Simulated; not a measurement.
The structure below was handed to an optimiser as a first guess. C2H11NSi2 (intended: SMILES C[SiH2]NC[SiH3]), torsions set: C1-Si2-N3-C4 = 120 deg, Si2-N3-C4-Si5 = 180 deg, H6-C1-Si2-N3 = 0 deg.

```xyz
16

C     -0.8822     2.2270    -1.3920
Si     0.5961     1.1379    -1.0596
N      0.3443     0.2491     0.4878
C      0.3559    -1.2059     0.2938
Si     0.0946    -2.1650     1.8970
H     -1.6193     2.1095    -0.5714
H     -1.3489     1.9325    -2.3543
H     -0.5555     3.2857    -1.4476
H      0.7462     0.1859    -2.1693
H      1.8003     1.9762    -0.9610
H     -0.5699     0.5479     0.8984
H     -0.3987    -1.5188    -0.4604
H      1.3507    -1.4970    -0.1026
H      0.2532    -3.6023     1.6315
H      1.0910    -1.7406     2.8914
H     -1.2579    -1.9220     2.4184
```
Charge 0, spin multiplicity 1.

Calculation: PBE0/def2-TZVP, restricted as run.

After 21 energy evaluations the energy has fallen by 8.93 kcal/mol and the intended bonds are there. The end point (C1): minimum. The set torsions now read -173, 156, 59°.

Final geometry:
```xyz
16

C     -0.7174     2.5170    -1.1255
Si     0.3574     0.9953    -1.2128
N     -0.2001    -0.1584    -0.0582
C      0.5164    -1.3902     0.2326
Si     0.0932    -2.0328     1.9550
H     -0.6925     2.9594    -0.1274
H     -1.7560     2.2815    -1.3724
H     -0.3709     3.2659    -1.8421
H      0.3620     0.4829    -2.6203
H      1.7765     1.2953    -0.8711
H     -1.1959    -0.2306     0.0863
H      0.3494    -2.1819    -0.5139
H      1.5934    -1.1863     0.2139
H      0.6986    -3.3737     2.1842
H      0.5734    -1.0904     2.9988
H     -1.3877    -2.1527     2.0728
```

Bonds are judged by distance (1.2 times the sum of covalent radii, 1.32 for bridging hydrogen, 1.5 where pieces are held stiffly; atoms across a flat four-ring of two O, N, S or halogen bridges, and doubly bridged s-block atoms, are not joined).

The first relaxation and Hessian took around 23 core-minutes (rough).
